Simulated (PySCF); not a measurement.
Spinor energies of Am⁶⁴⁺ (americium, charge +64)

Start: [Ar] 3d10 4s2 4p1; 4p3/2 filled at m_j = +3/2. Calculated with PySCF 2.14 in an even-tempered Gaussian basis (15 s from 12 bohr⁻², ratio 2.8; 14 p from 16 bohr⁻², ratio 2.8; 8 d from 28 bohr⁻², ratio 2.8; 4 f from 63 bohr⁻², ratio 3): generalised Hartree-Fock with the X2C-1e Hamiltonian and a Gaussian nucleus; one run each with spin-orbit coupling (SO) screened by Boettger's factors, then bare. This is a chosen level, not necessarily the ground level.

```
spinor shell  electrons  ε, screened SO (eV)  ε, bare SO (eV)  weight of nominal j (bare SO)  rms radius, bare SO (bohr)
       1s1/2          2            -129791.8        -129786.9                          1.000                      0.0145
       2s1/2          2             -27979.6         -27978.0                          1.000                      0.0588
       2p1/2          2             -27143.6         -27242.2                          1.000                      0.0489
       2p3/2          4             -22631.1         -22607.8                          1.000                      0.0591
       3s1/2          2              -9986.5          -9986.0                          1.000                       0.149
       3p1/2          2              -9618.8          -9642.3                          1.000                       0.140
       3p3/2          4              -8513.6          -8507.8                          1.000                       0.158
       3d3/2          4              -7969.2          -7985.9                          1.000                       0.136
       3d5/2          6              -7746.1          -7736.0                          1.000                       0.141
       4s1/2          2              -4850.5          -4850.5                          1.000                       0.307
       4p3/2          1              -4347.8          -4345.7                          1.000                       0.310
```

```csv
quantity,screened SO,bare SO
E (hartree),-26861.90121,-26867.19534
M_J,3/2,3/2
⟨J²⟩,3.750,3.750
⟨L²⟩,2.187,2.198
⟨S²⟩,0.937,0.948
```

Each row is a mean over spinors that exchange with the open shell spreads.

Breit and QED terms are absent; they matter most for the inner s and p1/2 levels.

Densities and radii are taken from the X2C orbitals without a picture-change correction, which distorts them close to the nucleus.
